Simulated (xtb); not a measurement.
Al$_{2}$Br$_{2}$F$_{4}$, singlet, from a rough starting geometry (GFN-xTB shapes and energies of metal compounds can be far from the true ones).

Here is a job for xtb.
```
$ xtb mol.xyz --gfn 2 --opt vtight --json

# file mol.xyz
8

Al     1.60599193     0.04308730    -0.06147755
Al    -1.52977623     0.01334609     0.03142692
Br    -0.03712659     1.81577019    -0.01183113
F      2.24472169    -0.04958259     1.48408300
F      2.22859264    -0.00733525    -1.44573785
Br     0.00718010    -1.76171433    -0.01136164
F     -2.23910204     0.04146129     1.44489921
F     -2.23550602    -0.02750178    -1.45108635
```

Q: What does this run give for the total energy at the end of the optimisation, dipole moment, HOMO-LUMO gap?

A: 
| Quantity | Value |
|---|---|
| total energy at the end of the optimisation | -29.7474 Eh |
| dipole moment | 0.01 D |
| HOMO-LUMO gap | 7.35 eV |
